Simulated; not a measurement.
`[CH3][Sc]([CH3])[Cl]` + `CCl` → `[CH3][Sc]([Cl])[Cl]` + `CC`  (formal exchange of groups at the Sc–C bond)

Computed with an electronic-structure code on PBE0-D4/def2-TZVP structures; ΔE is electronic, products minus reactants. CCSD(T)/CBS adds triple-zeta CCSD(T) − MP2 to the extrapolated MP2 energy (def2 sets, frozen cores). This one scheme is used for every species. Functionals use def2-TZVPP. HSE06 is defined as in plane-wave codes. For Sc outer-core shells are correlated without core-valence functions, which leaves a few kJ/mol of doubt a bond. Scalar relativity is left out up to krypton.

| species | HSE06-D4 energy (Eh) |
| --- | --- |
| `[CH3][Sc]([CH3])[Cl]` | -1300.38138 |
| `CCl` | -499.92709 |
| `[CH3][Sc]([Cl])[Cl]` | -1720.65971 |
| `CC` | -79.74846 |

Work out ΔE.

ΔE = (-1720.65971) + (-79.74846) − (-1300.38138) − (-499.92709) = -0.09970 Eh = -261.8 kJ/mol. CCSD(T)/CBS gives -260.1 kJ/mol.

Largest T1 diagnostic among the species: 0.013.

From PBE to PBE0 (25 % exact exchange), in def2-TZVPP and without D4, ΔE moves by −5.5 kJ/mol. At CCSD(T), def2-SVP lies −28.4 kJ/mol from the extrapolated value and def2-TZVPP −5.5 kJ/mol.

Wall times of runs on species here (5 to 10 atoms): HSE06-D4/def2-TZVPP single point, 1.6 s on 2 threads; PBE0-D4/def2-TZVP vibrational analysis (4 runs), 16 s to 2.1 min each on 2 to 4 threads. The processor was Arm Neoverse V2 (where recorded). Some hosts were shared with other jobs. The program was a development build.
